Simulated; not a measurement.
Trial structure: SbTe2, start arrangement: linear chain, atoms in the order Sb-Te-Te.

```xyz
3

Sb     0.0000     0.0000    -2.7727
Te     0.0000     0.0000     0.0000
Te     0.0000     0.0000     2.7727
```
Charge 0, spin multiplicity 2.

Where does a relaxation with PBE0-D3(BJ)/def2-TZVP with def2 ECPs, unrestricted take it?

After 6 energy evaluations the energy has fallen by 1.41 kcal/mol and the network of the start is kept, and the end is a linear chain Sb–Te–Te. The end point (C∞v): saddle of order 2, 116i, 116i cm⁻¹. The lowest imaginary mode moves mainly Te2, Te3, Sb1. The symmetry of the start probably held the run here.
Pushed off the saddle, the structure relaxes by a further 28.2 kcal/mol and now the bonds are those of the previous point: a bent chain Sb–Te–Te (now against before: Sb–Te 2.70 against 2.79 Å; sorted bond angles differing by up to 79°, perhaps another electronic state). The end point (Cs): minimum.

Final geometry:
```xyz
3

Sb    -0.5516     0.0000    -2.0787
Te     1.1197     0.0000     0.0395
Te    -0.5727     0.0000     2.0392
```

Another start of this set ends 22.3 kcal/mol lower at this level ([Sb]1[Te][Te]1; C2v). Spin–orbit coupling is left out, which matters for heavy atoms. The multiplicity was held at 2; other spin states were not compared, and one may lie lower. At the first point: <S²> is 2.08 against 0.75 for a pure state, so the energy is that of a mixture of spin states. At the end point: <S²> is 1.49 against 0.75 for a pure state, so the energy is that of a mixture of spin states. Bonds are judged by distance (1.2 times the sum of covalent radii, 1.32 for bridging hydrogen, 1.5 where pieces are held stiffly; atoms across a flat four-ring of two O, N, S or halogen bridges, and doubly bridged s-block atoms, are not joined).
